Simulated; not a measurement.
Species: the antimony ion Sb8+. Configuration: [Ar] 3d10 4s2 4p5 4d8 (not the ground configuration). All-electron calculation, scalar-relativistic Kohn-Sham, LDA (Slater exchange, Perdew-Wang correlation), spin-polarised, spherical densities, finite nucleus; open shells are filled with parallel spins first (spin-orbit coupling, left out, can overturn this in heavy ions); Fermi nuclear charge, rms radius 4.6802 fm. Program: a radial shooting solver on a logarithmic mesh with Libxc functionals.

Unscreened Slater integrals over Kohn-Sham orbitals (cm^-1). They are taken over the spin-up orbitals.

integral    value
F0(4d,4d)  214020
F2(4d,4d)  109650
F4(4d,4d)   73354
F0(4d,4p)  225790
F2(4d,4p)  115980
G1(4d,4p)  147560
G3(4d,4p)   92031
F0(4d,4s)  231590
G2(4d,4s)  113240
F0(4p,4p)  240020
F2(4p,4p)  126400
F0(4p,4s)  247070
G1(4p,4s)  168440
F0(4s,4s)  254920

Derived for the open shells (J is the average intra-shell exchange parameter used in DFT+U). 4p: J = F2/5 = 25280 cm^-1. 4d: Racah B = F2/49 - 5 F4/441 = 1406 cm^-1, C = 35 F4/441 = 5822 cm^-1, C/B = 4.14, F4/F2 = 0.669, J = (F2 + F4)/14 = 13070 cm^-1.

The run behind this took 0.16 s on one thread (processor not recorded).
